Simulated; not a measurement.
Task: Valence configurations of Hs I (all share [Rn]). Method: scalar-relativistic Kohn-Sham, LDA (Slater exchange, Perdew-Wang correlation), spin-polarised, spherical densities, finite nucleus; open shells are filled with parallel spins first (spin-orbit coupling, left out, can overturn this in heavy ions); Fermi nuclear charge, rms radius 5.97 fm (estimated from 0.836 A^(1/3) + 0.57 fm); computed with a radial shooting solver on a logarithmic mesh with Libxc functionals. Order these by energy: 5f14 6d6.5 7s1.5; 5f14 6d6 7s1.5 7p0.5; 5f13.5 6d6 7s2 7p0.5; 5f11 6d9 7s1 7p1; 5f14 6d6 7s2; 5f12 6d9 7s1; 5f14 6d7 7s1; 5f14 6d5.5 7s2 7p0.5; 5f13 6d6 7s2 7p1; 5f14 6d6 7s1 7p1.

Result: From the lowest, in eV above it: 5f14 6d6 7s2 0.000; 5f14 6d6.5 7s1.5 1.407; 5f14 6d5.5 7s2 7p0.5 1.534; 5f14 6d6 7s1.5 7p0.5 2.768; 5f14 6d7 7s1 2.852; 5f14 6d6 7s1 7p1 5.422; 5f13.5 6d6 7s2 7p0.5 21.631; 5f13 6d6 7s2 7p1 45.244; 5f12 6d9 7s1 87.425; 5f11 6d9 7s1 7p1 142.42. NIST lists [Rn] 5f14 6d6 7s2 as the ground configuration; this level of theory agrees among the configurations tried. The energies are those of spherical high-spin densities, not of single terms.

Time and hardware: 10 timed runs behind this needed 0.27 to 0.32 s of wall time each (median 0.29 s), on one thread (processor not recorded).
